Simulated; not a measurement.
Trial structure: C3H9OSi (intended: SMILES C[Si](C)(C)[O]), all coordinates scaled by 1.25.

```xyz
14

C     -0.5916     1.9704    -0.6377
Si     0.1630     0.1946     0.8778
C      2.0731    -0.6400    -0.3670
C     -1.5714    -1.4576     0.4969
O      0.4777     0.7484     2.6781
H     -0.6949     1.5190    -1.9091
H     -1.7914     2.4034    -0.1840
H      0.3116     2.9734    -0.5619
H      2.7537    -1.4755     0.4546
H      1.6924    -1.3071    -1.4841
H      2.8794     0.3955    -0.7059
H     -2.0983    -1.3706    -0.7499
H     -2.5483    -1.2545     1.4130
H     -1.0551    -2.6992     0.6790
```
Charge 0, spin multiplicity 2.

What does the optimisation end at, by B3LYP (VWN5)/def2-TZVP, unrestricted?

After 16 energy evaluations the energy has fallen by 1106.0 kJ/mol and the intended bonds are there. Against the start: Newly counted as bonds: C1–Si2 (2.45 → 1.89 Å), C1–H6 (1.35 → 1.09 Å), C1–H7 (1.35 → 1.09 Å), C1–H8 (1.35 → 1.09 Å), Si2–C3 (2.43 → 1.88 Å), Si2–C4 (2.43 → 1.88 Å), C3–H9 (1.36 → 1.09 Å), C3–H10 (1.36 → 1.09 Å), and likewise C3–H11 and the three C4–H bonds. The end point (Cs): minimum.

Final geometry:
```xyz
14

C     -0.5063     1.6658    -0.4425
Si     0.0923     0.0978     0.4353
C      1.6766    -0.5491    -0.3336
C     -1.2339    -1.2293     0.4366
O      0.3577     0.6946     1.9659
H     -0.7178     1.4084    -1.4848
H     -1.4177     2.0505     0.0152
H      0.2557     2.4450    -0.4220
H      2.0675    -1.3984     0.2318
H      1.5039    -0.8860    -1.3596
H      2.4467     0.2246    -0.3523
H     -1.4420    -1.5747    -0.5799
H     -2.1637    -0.8527     0.8674
H     -0.9191    -2.0962     1.0223
```

At the end point <S²> = 0.75. Bonds are judged by distance (1.2 times the sum of covalent radii, 1.32 for bridging hydrogen, 1.5 where pieces are held stiffly; atoms across a flat four-ring of two O, N, S or halogen bridges, and doubly bridged s-block atoms, are not joined).
